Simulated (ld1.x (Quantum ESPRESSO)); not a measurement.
# Configuration tests for Zr (Z = 40) (TM)

Zr, norm-conserving Troullier–Martins (Kleinman–Bylander form), made with ld1.x (Quantum ESPRESSO) 7.5 (PBE, fully relativistic). Core [Ar] 3d10 4s2, reference 4p6 4d3 5s1 5p0. Waves: 4p (bound): rc 1.90 bohr; 4d (bound): rc 1.90 bohr; 5s (bound): rc 3.05 bohr. Local part: the s channel. Core correction: none.

Open shells are filled in proportion to 2j + 1 (rel_dist='average').

Energies are relative to the spin-unpolarised reference configuration 4p6 4d3 5s1 5p0; without spin polarisation the order of configurations can differ from experiment.

```json
{"valence configuration": "4p6 4d2 5s2 5p0", "charge": "0", "ΔE all-electron (eV)": "-1.195", "error AE − PS (meV)": "-44"}
{"valence configuration": "4p6 4d2 5s1 5p0", "charge": "+1", "ΔE all-electron (eV)": "5.942", "error AE − PS (meV)": "-25"}
{"valence configuration": "4p6 4d2 5s0 5p0", "charge": "+2", "ΔE all-electron (eV)": "18.882", "error AE − PS (meV)": "-21"}
{"valence configuration": "4p6 4d0 5s0 5p0", "charge": "+4", "ΔE all-electron (eV)": "75.719", "error AE − PS (meV)": "-112"}
{"valence configuration": "4p6 4d1 5s2 5p1", "charge": "0", "ΔE all-electron (eV)": "1.804", "error AE − PS (meV)": "-824"}
{"valence configuration": "4p6 4d3 5s0 5p0", "charge": "+1", "ΔE all-electron (eV)": "6.326", "error AE − PS (meV)": "-8.6"}
{"valence configuration": "4p5 4d2 5s2 5p0", "charge": "+1", "ΔE all-electron (eV)": "36.826", "error AE − PS (meV)": "-489"}
```

Levels in the configuration 4p6 4d2 5s2 5p0:

```tsv
level	all-electron (eV)	pseudo (eV)
4p j=1/2	-33.658	-33.874
4p j=3/2	-31.885	-32.092
4d j=3/2	-3.677	-3.751
4d j=5/2	-3.548	-3.620
5s j=1/2	-4.439	-4.417
```

These tests converged, but a pseudo level misses the all-electron one widely, so the file describes the atom poorly there or has found another state: 4p6 4d0 5s0 5p0: empty 5p by 3.4 eV (a node warning on the way). ld1.x printed “convergence not achieved” for 2 of the counted tests; their residual had stalled under 1e-8, short of the target of 1e-14.

The calculation behind this needed 3.6 s on one thread (processor not recorded).
